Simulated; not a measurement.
Results of a calculation; reference values are marked as such.
Rf6+, configuration [Rn] 5f12. Level of theory: Dirac Kohn-Sham, PBE, spin-unpolarised, spherical densities, point nucleus; open shells are shared between the two j in proportion to 2j + 1 (a radial shooting solver on a logarithmic mesh with Libxc functionals).

Normalised radial functions P(r) = r R(r) (large component), r in bohr:

r,5d3/2
0.0006419,0.0001
0.0008561,0.0001
0.001151,0.0002
0.001535,0.0004
0.002048,0.0008
0.002731,0.0014
0.003642,0.0027
0.004897,0.0052
0.006531,0.0099
0.008711,0.0191
0.01162,0.0365
0.0155,0.0684
0.02067,0.1240
0.02779,0.2172
0.03706,0.3470
0.04943,0.4960
0.06593,0.5964
0.08794,0.5268
0.1182,0.1626
0.1577,-0.4083
0.2103,-0.8184
0.2805,-0.5941
0.3741,0.2959
0.503,1.2210
0.6709,1.4113
0.8948,0.9459
1.193,0.3973
1.592,0.1015
2.14,0.0133
2.854,0.0008
3.807,0.0000

5d3/2: eigenvalue -260.05 eV, 2 radial nodes at r = 0.129, 0.344 bohr, <r> = 0.669 bohr, 90 % of the charge inside 0.969 bohr.

Time and hardware: the calculation behind this needed 0.28 s on one thread (processor not recorded).
